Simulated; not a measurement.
The numbers below are computed, except where a source is named.
Am II, configuration [Rn] 5f7 7s1 (the NIST ground configuration). Code: a radial shooting solver on a logarithmic mesh with Libxc functionals. Model: non-relativistic Kohn-Sham, Slater X-alpha with alpha = 0.91, spin-unpolarised, spherical densities, point nucleus; relativity is left out, which matters for an element this heavy.

Radial electron density D(r) = 4 pi r^2 rho(r):

```
   r/bohr * D(r) (the largest magnitude, 175, reaches the edge; | marks zero)
0.0008551 | *
 0.001178 |  *
 0.001622 |    *
 0.002251 |       *
   0.0031 |            *
 0.004269 |                   *
  0.00588 |                           *
 0.008097 |                                  *
  0.01115 |                                      *
  0.01536 |                                     *
  0.02115 |                                   *
  0.02936 |                                         *
  0.04043 |                                                    *
  0.05567 |                                                      *
  0.07667 |                                                *
   0.1056 |                                                    *
   0.1454 |                                                  *
   0.2002 |                                    *
   0.2757 |                                        *
   0.3828 |                            *
   0.5271 |             *
    0.726 |            *
   0.9997 |       *
    1.377 |   *
    1.896 | *
    2.611 |*
    3.596 *
    4.991 *
    6.874 *
    9.466 *
```

D(r) has 5 maxima, at r = 0.0120, 0.0490, 0.122, 0.287, 0.660 bohr, and minima at 0.0202, 0.0804, 0.212, 0.571 bohr, inside which lie 1.90, 11.41, 31.10, 62.45 electrons.

The run behind this took 0.17 s of wall time on one thread (processor not recorded).
